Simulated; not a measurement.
Cost and result for the atomization energy of CH3AlOS (7 atoms, 7 bonds).

```xyz
7

O    -0.6711   -0.8014   -0.4208
C    -0.0178   -1.1311    0.6088
S     1.0198   -0.0247    1.3333
Al   -0.0177    0.9726   -0.5661
H    -0.1468   -2.1421    1.0067
H     0.9677    1.1097   -1.7931
H    -1.1341    2.0170   -0.1687
```

Charge 0, multiplicity 1. The bonds changed during the relaxation, so this is another structure than the one it started from. The structure was optimised at the PBE0-D4/def2-TZVP level. It is one conformer, not always the lowest. Program: an electronic-structure code. All runs use 2 threads of an Intel Xeon 6975P-C on a shared host. Times are those of one run each, without the atoms' runs, and a repeat can differ threefold. Electronic energies, without spin–orbit coupling; frozen cores. CCSD(T)/CBS adds CCSD(T) − MP2 in def2-TZVPP to the MP2 limit, and its time is that of the two runs behind it. T1 = 0.019. HSE06 is the plane-wave form, built on full-range PBE exchange.

CCSD(T)/CBS is a level of theory with its own doubt, some kJ/mol a heavy atom from the limit and from the frozen cores, so smaller differences don't rank the functionals.

```json
{"level": "LDA (SPW92)/def2-TZVPP", "functions": "188", "wall time": "0.7 s"}
{"level": "CCSD(T)/def2-SVP", "functions": "79", "wall time": "1 s"}
{"level": "revPBE-D4/def2-TZVPP", "functions": "188", "wall time": "1.1 s"}
{"level": "BLYP-D4/def2-TZVPP", "functions": "188", "wall time": "1.1 s"}
{"level": "HSE06-D4/def2-TZVPP", "functions": "188", "wall time": "1.8 s"}
{"level": "CAM-B3LYP-D4/def2-TZVPP", "functions": "188", "wall time": "1.8 s"}
{"level": "r2SCAN-D4/def2-TZVPP (with forces)", "functions": "188", "wall time": "2.5 s"}
{"level": "PBE-QIDH/def2-TZVPP", "functions": "188", "wall time": "2.8 s"}
{"level": "ωB97X-V/def2-TZVPP", "functions": "188", "wall time": "3.9 s"}
{"level": "ωB97M-V/def2-TZVPP (with forces)", "functions": "188", "wall time": "5 s"}
{"level": "MP2/def2-QZVPP", "functions": "344", "wall time": "9 s"}
{"level": "CCSD(T)/def2-TZVPP", "functions": "188", "wall time": "15 s"}
{"level": "CCSD(T)/CBS(def2)", "functions": "–", "wall time": "24 s"}
```

What atomization energy does each give, and how far from CCSD(T)/CBS? (Estimate.)

Computed: 
```json
{"level": "LDA (SPW92)/def2-TZVPP", "atomization (kcal/mol)": "688.4", "difference from CCSD(T)/CBS": "94.6", "per bond": "13.5"}
{"level": "CCSD(T)/def2-SVP", "atomization (kcal/mol)": "556.7", "difference from CCSD(T)/CBS": "-37.1", "per bond": "-5.3"}
{"level": "revPBE-D4/def2-TZVPP", "atomization (kcal/mol)": "592.9", "difference from CCSD(T)/CBS": "-0.9", "per bond": "-0.1"}
{"level": "BLYP-D4/def2-TZVPP", "atomization (kcal/mol)": "593.5", "difference from CCSD(T)/CBS": "-0.3", "per bond": "0.0"}
{"level": "HSE06-D4/def2-TZVPP", "atomization (kcal/mol)": "592.9", "difference from CCSD(T)/CBS": "-0.9", "per bond": "-0.1"}
{"level": "CAM-B3LYP-D4/def2-TZVPP", "atomization (kcal/mol)": "591.9", "difference from CCSD(T)/CBS": "-1.9", "per bond": "-0.3"}
{"level": "r2SCAN-D4/def2-TZVPP (with forces)", "atomization (kcal/mol)": "600.0", "difference from CCSD(T)/CBS": "6.2", "per bond": "0.9"}
{"level": "PBE-QIDH/def2-TZVPP", "atomization (kcal/mol)": "587.8", "difference from CCSD(T)/CBS": "-6.0", "per bond": "-0.9"}
{"level": "ωB97X-V/def2-TZVPP", "atomization (kcal/mol)": "596.6", "difference from CCSD(T)/CBS": "2.8", "per bond": "0.4"}
{"level": "ωB97M-V/def2-TZVPP (with forces)", "atomization (kcal/mol)": "596.6", "difference from CCSD(T)/CBS": "2.8", "per bond": "0.4"}
{"level": "MP2/def2-QZVPP", "atomization (kcal/mol)": "602.0", "difference from CCSD(T)/CBS": "8.2", "per bond": "1.2"}
{"level": "CCSD(T)/def2-TZVPP", "atomization (kcal/mol)": "575.6", "difference from CCSD(T)/CBS": "-18.2", "per bond": "-2.6"}
{"level": "CCSD(T)/CBS(def2)", "atomization (kcal/mol)": "593.8", "difference from CCSD(T)/CBS": "0.0", "per bond": "0.0"}
```

From PBE to PBE0 (25 % exact exchange), in def2-TZVPP and without D4, the atomization energy moves by −15.9 kcal/mol: exact exchange takes away binding that semilocal exchange gives to molecules. At CCSD(T), def2-SVP lies −37.1 kcal/mol from the extrapolated value and def2-TZVPP −18.2 kcal/mol: correlation converges slowly with the basis, and small sets miss more of it in the bonded molecule than in its fragments. Leaving LDA and LC-ωPBE aside and taking each functional with its dispersion term where it has one, the values, not all of them listed here, spread over 41.7 kcal/mol, from BHLYP-D4 to PBE-D4. LDA lies +83.2 kcal/mol from PBE without D4, its usual overbinding.
